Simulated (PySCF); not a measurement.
# Computed structure and properties of [Gd(ox)]+

System: [Gd(ox)]+ (singlet in the valence; each metal's 4f electrons, 7 of them, lie in its core potential, out of spins and levels); start: template (C2v). Method: PySCF 2.14.0, RKS B3LYP, Gd lcecp-1-SVP with ECP53, O def2-SVP, C def2-SVP; non-relativistic Hamiltonian with scalar-relativistic core potentials where named; density fitting; no spin-orbit coupling.

Input of the relaxation:

```python
mol = gto.M(atom='''
Gd     0.00000     0.00000    -1.15067
O      1.33000    -0.00000     0.93363
O     -1.33000     0.00000     0.93363
C      0.78000    -0.00000     2.08363
C     -0.78000     0.00000     2.08363
O      1.35000    -0.00000     3.18363
O     -1.35000     0.00000     3.18363''',
    basis={'Gd': 'lcecp-1-SVP', 'O': 'def2-SVP', 'C': 'def2-SVP'},
    ecp={'Gd': 'lcecp-1-SVP'},
    charge=1, spin=0)
mf = dft.RKS(mol, xc='B3LYP')
mf.grids.atom_grid = (50, 194)  # f atoms: unpruned, at least (60, 302)
mf = mf.density_fit()  # fitting sets: Gd AutoAux, O def2-universal-JKFIT, C def2-universal-JKFIT
mf.conv_tol = 1e-08; mf.max_cycle = 55
mf.kernel(dm0)  # dm0: converged density of the start geometry
# quasi-Newton relaxation in Cartesian coordinates to a largest gradient under 0.00045 Eh/bohr, steps kept in the point group
```

Run from Python with OMP_NUM_THREADS=2; the lines above give its settings. Where DIIS fails, smearing, a level shift and second-order steps follow.
It took 42 s on 2 threads of Arm Neoverse V1 (shared host), from the converged density of the start.

Course of the relaxation:

| step | energy above end (eV) | largest force component within the symmetry (eV/Å) |
| --- | --- | --- |
| 0 | 2.8715 | 6.251 |
| 1 | 1.3844 | 6.150 |
| 2 | 0.1546 | 1.976 |
| 3 | 0.0465 | 1.215 |
| 4 | 0.0056 | 0.360 |
| 5 | 0.0004 | 0.101 |
| 6 | 0.0000 | 0.047 |
| 7 | 0.0000 | 0.008 |

Relaxed geometry (C2v):

```xyz
7

Gd    0.0000    0.0000   -0.7740
O     1.2620    0.0000    0.8123
O    -1.2620    0.0000    0.8123
C     0.7901    0.0000    2.1137
C    -0.7901    0.0000    2.1137
O     1.4564    0.0000    3.0865
O    -1.4564    0.0000    3.0865
```

```tsv
contact	Å
Gd1–O2 (ox)	2.027
```

On the finer grid (75, 302):

* HOMO: -11.82 eV
* LUMO: -8.35 eV
* Dipole about the centre of mass: 11.21 D
* Set of Mulliken populations of Gd1 outside the core potential: s 2.16, p 6.10, d 1.18, f 0.07
* D3(BJ) dispersion energy (not in the energies): -0.340 eV

| atom | Mulliken (e) | Löwdin (e) | spin (e) |
| --- | --- | --- | --- |
| Gd1 | 1.49 | 1.25 | 0.00 |
| O2 | -0.43 | -0.21 | 0.00 |
| O3 | -0.43 | -0.21 | 0.00 |
| C4 | 0.23 | 0.10 | 0.00 |
| C5 | 0.23 | 0.10 | 0.00 |
| O6 | -0.05 | -0.01 | 0.00 |
| O7 | -0.05 | -0.01 | 0.00 |

The 4f levels lie in the core potential and are missing. Their spin isn't counted.

On the grid (50, 194), as all that follows. Harmonic modes: a minimum; lowest 95 cm⁻¹ (negative: unstable), highest 1941 cm⁻¹, zero-point energy 0.698 eV.

Rigid scan of ox along the line from its metal:

```tsv
distance to the donors' midpoint (Å)	energy (eV)
1.29	1.922
1.39	0.788
1.49	0.180
1.59	0.000
1.69	0.150
1.79	0.545
1.89	1.110
2.04	2.148
```

One start shape was tried, so this needn't be the lowest isomer.

An lcecp potential fixes the number of 4f electrons, so in runs with it no electron can move into or out of that shell.
